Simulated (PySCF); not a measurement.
H₄Al₂F₂O₄, singlet, geometry from GFN2-xTB (such geometries of metal compounds can be far from the true shape). Base run: PySCF with M062X/3-21G.

Geometry (Å):
```xyz
12

Al     1.3580     0.0163    -0.0203
Al    -1.3580    -0.0163     0.0203
F     -0.0143     1.1984     0.0050
O      2.0783     0.0188     1.4397
H      2.3668     0.0185     2.3357
O      2.0999     0.0313    -1.4744
H      2.1798     0.0362    -2.4136
F      0.0143    -1.1984    -0.0050
O     -2.0999    -0.0313     1.4744
H     -2.1798    -0.0362     2.4136
O     -2.0783    -0.0188    -1.4397
H     -2.3668    -0.0185    -2.3357
```
Charge 0, spin multiplicity 1.
All else is at PySCF's defaults.
Base energy -982.61692 Eh.

Variants of this job, named by their change:

```json
[
 {"change": "base", "ΔE vs base (mEh)": "0.000", "SCF cycles": "9", "outcome": "converged"},
 {"change": "diis_space = 4", "ΔE vs base (mEh)": "0.000", "SCF cycles": "10", "outcome": "converged"},
 {"change": "solver = newton", "ΔE vs base (mEh)": "0.000", "SCF cycles": "-", "outcome": "converged"},
 {"change": "init_guess = atom", "ΔE vs base (mEh)": "0.000", "SCF cycles": "9", "outcome": "converged"},
 {"change": "diis = off (with mf.max_cycle = 100)", "ΔE vs base (mEh)": "-", "SCF cycles": "100", "outcome": "not converged"},
 {"change": "init_guess = mod_huckel", "ΔE vs base (mEh)": "0.000", "SCF cycles": "9", "outcome": "converged"},
 {"change": "solver = newton; init_guess = 1e", "ΔE vs base (mEh)": "689.3", "SCF cycles": "-", "outcome": "another SCF solution"},
 {"change": "diis = off; damp = 0.6 (with mf.diis_start_cycle = 200; with mf.max_cycle = 150)", "ΔE vs base (mEh)": "0.000", "SCF cycles": "22", "outcome": "converged"},
 {"change": "DIIS = ADIIS", "ΔE vs base (mEh)": "0.000", "SCF cycles": "11", "outcome": "converged"},
 {"change": "diis_space = 2", "ΔE vs base (mEh)": "0.000", "SCF cycles": "15", "outcome": "converged"},
 {"change": "diis = off; damp = 0.3 (with mf.diis_start_cycle = 200; with mf.max_cycle = 150)", "ΔE vs base (mEh)": "0.000", "SCF cycles": "16", "outcome": "converged"},
 {"change": "diis_space = 12", "ΔE vs base (mEh)": "0.000", "SCF cycles": "9", "outcome": "converged"},
 {"change": "level_shift = 0.3 (with mf.max_cycle = 100)", "ΔE vs base (mEh)": "0.000", "SCF cycles": "12", "outcome": "converged"}
]
```

A guess, shift, damping, solver or small numerical setting can't move a converged solution much, so rows marked as another SCF solution ended in a different state.
